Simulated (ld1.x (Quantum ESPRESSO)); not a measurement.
**Se: ultrasoft pseudisation with LDA (PZ), fully relativistic reference atom.**

ld1.x (Quantum ESPRESSO) 7.5 was run on this input:

```
&input
   title='Se', zed=34., rel=2, dft='PZ', iswitch=3,
   config='[Ar] 3d10 4s2 4p3', rel_dist='average',
   nld=5, rlderiv=1.15, eminld=-18.0, emaxld=5.0, deld=0.04
 /
 &inputp
   pseudotype=3, tm=.true., lloc=-1, rcloc=1.05,
   nlcc=.true., new_core_ps=.true.,
   which_augfun='PSQ', rmatch_augfun_nc=.true.,
   file_pseudopw='Se.UPF', file_wfcaegen='ae.wfc', file_wfcncgen='nc.wfc', file_beta='beta', file_chi='chi', file_wfcusgen='us.wfc'
 /
6
3S  1  0   2.00   0.00  0.75  0.95  0.0
4S  2  0   2.00   0.00  0.75  0.95  0.0
3P  2  1   6.00   0.00  0.90  1.05  0.0
4P  3  1   3.00   0.00  0.90  1.05  0.0
3D  3  2  10.00   0.00  0.50  0.65  0.0
3D  3  2   0.00  -0.45  0.50  0.65  0.0
 &test
   configts(1)='3s2 3p6 3d10 4s2 4p3'
 /
```

Command:

```bash
ld1.x < Se.in > Se.out
```

Resulting log (shortened: banner, matrices, multipoles, cross overlaps and the repeated all-electron block are left out):

```
[... start of the log left out ...]

     Wfc 3S LC norm =  0.99929511 SC norm =  0.00070377 missing  0.00000112

     Wfc 4S LC norm =  0.99989628 SC norm =  0.00009316 missing  0.00001056

     Wfc 3P LC norm =  0.99934479 SC norm =  0.00065457 missing  0.00000065

     Wfc 3P LC norm =  0.99936304 SC norm =  0.00063448 missing  0.00000248

     Wfc 4P LC norm =  0.99992738 SC norm =  0.00006877 missing  0.00000385

     Wfc 4P LC norm =  0.99992971 SC norm =  0.00005382 missing  0.00001646

     Wfc 3D LC norm =  0.99948597 SC norm =  0.00051382 missing  0.00000021

     Wfc 3D LC norm =  0.99949117 SC norm =  0.00050142 missing  0.00000741
      Wfc-us  3S rcutus= 0.950  Estimated cut-off energy=    60.21 Ry
      Wfc-us  4S rcutus= 0.950  Estimated cut-off energy=   123.49 Ry
      Wfc-us  3P rcutus= 1.050  Estimated cut-off energy=    77.93 Ry
      Wfc-us  3P rcutus= 1.050  Estimated cut-off energy=    77.69 Ry
      Wfc-us  4P rcutus= 1.050  Estimated cut-off energy=   148.12 Ry
      Wfc-us  4P rcutus= 1.050  Estimated cut-off energy=   147.50 Ry
      Wfc-us  3D rcutus= 0.653  Estimated cut-off energy=   267.58 Ry
      Wfc-us  3D rcutus= 0.653  Estimated cut-off energy=   267.44 Ry
      Wfc-us  3D rcutus= 0.653  Estimated cut-off energy=   286.96 Ry
      Wfc-us  3D rcutus= 0.653  Estimated cut-off energy=   286.18 Ry

     Q pseudized with Bessel functions
     Expected ecutrho=    1665.6612 due to l1=  2   l2=  2

 %%%%%%%%%%%%%%%%%%%%%%%%%%%%%%%%%%%%%%%%%%%%%%%%%%%%%%%%%%%%%%%%%%%%%%%%%%%%%%
     Error in routine chargeps (1):
     negative rho
 %%%%%%%%%%%%%%%%%%%%%%%%%%%%%%%%%%%%%%%%%%%%%%%%%%%%%%%%%%%%%%%%%%%%%%%%%%%%%%

     stopping ...
```

The run stopped because the spherical valence density built from the smooth waves and the augmentation charge turned negative at some radius.

The run took about 0.15 s on one core of a shared server CPU.
